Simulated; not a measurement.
Problem. The table gives one normalised radial function P(r) = r R(r) (large component) of Fl22+ in [Hg] 5f(5/2: 6, 7/2: 5) 6p(1/2: 1, 3/2: 0) (r in bohr). Calculated with a radial shooting solver on a logarithmic mesh with Libxc functionals: Dirac Kohn-Sham, relativistic LDA (MacDonald-Vosko exchange, VWN5 correlation), spin-unpolarised, spherical densities, finite nucleus; Fermi nuclear charge, rms radius 6.1 fm (estimated from 0.836 A^(1/3) + 0.57 fm).

| r | P |
|---|---|
| 0.00117 | 0.0004 |
| 0.001351 | 0.0006 |
| 0.001547 | 0.0008 |
| 0.001787 | 0.0010 |
| 0.002048 | 0.0014 |
| 0.002365 | 0.0019 |
| 0.002709 | 0.0025 |
| 0.003129 | 0.0034 |
| 0.003585 | 0.0045 |
| 0.00414 | 0.0062 |
| 0.004743 | 0.0084 |
| 0.005477 | 0.0115 |
| 0.006275 | 0.0155 |
| 0.007247 | 0.0213 |
| 0.008303 | 0.0287 |
| 0.009589 | 0.0393 |
| 0.01099 | 0.0527 |
| 0.01269 | 0.0716 |
| 0.01454 | 0.0950 |
| 0.01679 | 0.1273 |
| 0.01923 | 0.1663 |
| 0.02221 | 0.2178 |
| 0.02545 | 0.2771 |
| 0.02939 | 0.3511 |
| 0.03367 | 0.4298 |
| 0.03889 | 0.5181 |
| 0.04455 | 0.5987 |
| 0.05145 | 0.6688 |
| 0.05895 | 0.7054 |
| 0.06808 | 0.6932 |
| 0.07799 | 0.6155 |
| 0.09007 | 0.4489 |
| 0.1032 | 0.2101 |
| 0.1192 | -0.1114 |
| 0.1365 | -0.4410 |
| 0.1577 | -0.7517 |
| 0.1807 | -0.9360 |
| 0.2086 | -0.9433 |
| 0.239 | -0.7349 |
| 0.2761 | -0.2984 |
| 0.3163 | 0.2495 |
| 0.3653 | 0.8507 |
| 0.4185 | 1.3118 |
| 0.4833 | 1.5809 |
| 0.5537 | 1.5925 |
| 0.6395 | 1.3861 |
| 0.7326 | 1.0693 |
| 0.8461 | 0.7089 |
| 0.9694 | 0.4195 |
| 1.119 | 0.2054 |
| 1.283 | 0.0884 |
| 1.481 | 0.0296 |
| 1.697 | 0.0085 |
| 1.96 | 0.0017 |
| 2.245 | 0.0003 |
| 2.593 | 0.0000 |
| 2.971 | 0.0000 |

Which n and l does it have? It may be an empty orbital.

Solution. n = 5, l = 2: the number of nodes gives n - l - 1 = 2, the rise at small r points to l (for j = l - 1/2 the large component starts outside the nucleus as r^gamma with gamma = sqrt(l^2 - (Z/c)^2) = 1.82 and the r^(l+1) term takes over further out; the orbital of l - 1 with the same j starts with the same power, but with a larger coefficient, and does not steepen), and the extent must fit the shell. The curve is that of 5d3/2; the two j differ most near the nucleus, where j = l - 1/2 has the larger amplitude, and in heavy atoms j = l - 1/2 is also the more compact. 5d3/2: eigenvalue -792.51 eV, 2 radial nodes at r = 0.114, 0.298 bohr, <r> = 0.545 bohr, 90 % of the charge inside 0.780 bohr.

Timing: the calculation behind this took 0.18 s on one thread (processor not recorded).
